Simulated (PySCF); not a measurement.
Level of theory: PySCF with ωB97X-D3(BJ)/def2-TZVP // PBE0-D3(BJ)/def2-SVP. Isolated molecules, 0 K electronic values unless said otherwise. One relaxed conformer stands for a flexible species; it need not be the lowest. Excitations are Tamm–Dancoff values on a coarser integration grid. The basis has no diffuse functions, so Rydberg states are missing or too high.

Reference species (SMILES): `C[CH2][Ga]([O]C)[O]C` (neutral, multiplicity 1).

```yaml
S1 oscillator strength: 0.000
HOMO: -9.90 eV
T1 excitation (TDA): 6.26 eV
```

Changed species: `C[O][Ga]([O]C)[O]C` (0 of 3 OCH3 replaced by C2H5; the reference has 1 of 3 OCH3 replaced by C2H5).

Q: Predict the effect on the S1 oscillator strength, HOMO and T1 excitation (TDA).

A: the S1 oscillator strength hardly moves; the HOMO decreases by 0.44 eV, to -10.34 eV; the T1 excitation (TDA) drops by 0.36 eV, to 5.90 eV.
